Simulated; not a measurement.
Consider the redistribution: `C[S][Sn][OH]` + `CB(Cl)Br` → `[OH][Sn][Cl]` + `CSB(C)Br`.

Calculated with an electronic-structure code (gas phase, PBE0-D4/def2-TZVP geometries, no zero-point term in ΔE). CCSD(T)/CBS adds triple-zeta CCSD(T) − MP2 to the extrapolated MP2 energy (def2 sets, frozen cores). Functionals use def2-TZVPP. B3LYP here is the variant with VWN-RPA as its local correlation; programs differ in this. def2 core potentials past Kr. For Br, Sn outer-core shells are correlated without core-valence functions, which leaves a few kJ/mol of doubt a bond. Scalar relativity is left out up to krypton. Each species was taken in one conformer, which may not be the lowest.

`C[S][Sn][OH]`:

```xyz
8

C     0.100    1.099   -0.007
S     1.639    0.194    0.311
Sn    1.029   -2.168    0.248
O    -0.905   -1.972   -0.127
H    -0.311    0.854   -0.988
H     0.340    2.163    0.006
H    -0.642    0.907    0.769
H    -1.249   -1.079   -0.211
```

`CB(Cl)Br`:

Cartesian coordinates in Å:
```
C -0.494 0.480 -0.341
B 0.453 -0.491 0.411
Cl 0.057 -1.157 1.974
Br 2.125 -1.003 -0.377
H -1.399 0.716 0.218
H 0.034 1.409 -0.579
H -0.776 0.045 -1.306
```

`[OH][Sn][Cl]`:

Z-matrix (Å, degrees):
```
O
Sn 1 1.974
H 1 0.961 2 114.9
Cl 2 2.361 1 94.3 3 -180.0
```

`CSB(C)Br`:

```xyz
11

C    -0.425    1.513   -1.573
S     0.270   -0.103   -1.175
B     0.052   -0.336    0.569
C     0.555   -1.652    1.237
Br   -0.798    1.009    1.665
H    -0.294    1.656   -2.645
H     0.099    2.298   -1.032
H    -1.485    1.544   -1.327
H     1.284   -1.421    2.020
H    -0.275   -2.164    1.733
H     1.015   -2.344    0.529
```

```json
{"level": "PBE-D4", "ΔE (kcal/mol)": "-9.8", "difference from CCSD(T)/CBS": "1.1"}
{"level": "r2SCAN-D4", "ΔE (kcal/mol)": "-10.6", "difference from CCSD(T)/CBS": "0.3"}
{"level": "PBE0-D4", "ΔE (kcal/mol)": "-10.3", "difference from CCSD(T)/CBS": "0.6"}
{"level": "B3LYP-D4", "ΔE (kcal/mol)": "-10.2", "difference from CCSD(T)/CBS": "0.7"}
{"level": "ωB97X-V", "ΔE (kcal/mol)": "-11.0", "difference from CCSD(T)/CBS": "-0.1"}
{"level": "ωB97M-V", "ΔE (kcal/mol)": "-10.5", "difference from CCSD(T)/CBS": "0.4"}
{"level": "B2PLYP", "ΔE (kcal/mol)": "-10.4", "difference from CCSD(T)/CBS": "0.5"}
{"level": "PBE", "ΔE (kcal/mol)": "-9.8", "difference from CCSD(T)/CBS": "1.1"}
{"level": "r2SCAN", "ΔE (kcal/mol)": "-10.5", "difference from CCSD(T)/CBS": "0.4"}
{"level": "PBE0", "ΔE (kcal/mol)": "-10.3", "difference from CCSD(T)/CBS": "0.6"}
{"level": "B3LYP", "ΔE (kcal/mol)": "-10.3", "difference from CCSD(T)/CBS": "0.6"}
{"level": "HF/def2-TZVPP", "ΔE (kcal/mol)": "-11.3", "difference from CCSD(T)/CBS": "-0.4"}
{"level": "MP2/def2-TZVPP", "ΔE (kcal/mol)": "-10.4", "difference from CCSD(T)/CBS": "0.5"}
{"level": "SCS-MP2/def2-TZVPP", "ΔE (kcal/mol)": "-10.5", "difference from CCSD(T)/CBS": "0.4"}
{"level": "CCSD/def2-TZVPP", "ΔE (kcal/mol)": "-10.3", "difference from CCSD(T)/CBS": "0.6"}
{"level": "CCSD(T)/def2-TZVPP", "ΔE (kcal/mol)": "-10.1", "difference from CCSD(T)/CBS": "0.8"}
{"level": "HF/def2-QZVPP", "ΔE (kcal/mol)": "-11.7", "difference from CCSD(T)/CBS": "-0.8"}
{"level": "MP2/def2-QZVPP", "ΔE (kcal/mol)": "-10.9", "difference from CCSD(T)/CBS": "0.0"}
{"level": "SCS-MP2/def2-QZVPP", "ΔE (kcal/mol)": "-11.0", "difference from CCSD(T)/CBS": "-0.1"}
{"level": "HF/CBS(def2)", "ΔE (kcal/mol)": "-11.7", "difference from CCSD(T)/CBS": "-0.8"}
{"level": "MP2/CBS(def2)", "ΔE (kcal/mol)": "-11.1", "difference from CCSD(T)/CBS": "-0.2"}
{"level": "CCSD/CBS(def2)", "ΔE (kcal/mol)": "-11.1", "difference from CCSD(T)/CBS": "-0.2"}
{"level": "CCSD(T)/CBS", "ΔE (kcal/mol)": "-10.9", "difference from CCSD(T)/CBS": "0"}
```

Largest T1 diagnostic among the species: 0.017.

In def2-TZVPP, CCSD(T) changes the Hartree–Fock value by +1.3 kcal/mol (the triples alone add +0.2 kcal/mol) and MP2 changes it by +1.0 kcal/mol.

CCSD(T)/CBS has its own doubt, a few kJ/mol and more with outer-core shells, so smaller differences from it don't rank the levels.

Wall-clock times of runs on species here (4 to 11 atoms): PBE-D4/def2-TZVPP single point (4 runs), 0.7 to 4.1 s each on 2 to 4 threads; r2SCAN-D4/def2-TZVPP single point (4 runs), 1.6 to 6.5 s each on 2 to 4 threads; B97M-V/def2-TZVPP single point (3 runs), 2 to 13 s each on 2 to 4 threads; MP2/def2-QZVPP single point (2 runs), 14 to 23 s each on 4 threads; CCSD(T)/def2-TZVPP single point (4 runs), 8 s to 4 min each on 2 to 4 threads, plus one NVIDIA H100 GPU for one of the runs; PBE0-D4/def2-TZVP vibrational analysis (3 runs), 16 s to 3.1 min each on 2 to 4 threads. They ran on Arm Neoverse V2 or Intel Xeon Platinum 8259CL (where recorded). Some hosts and some GPUs were shared, and the program was a development build.
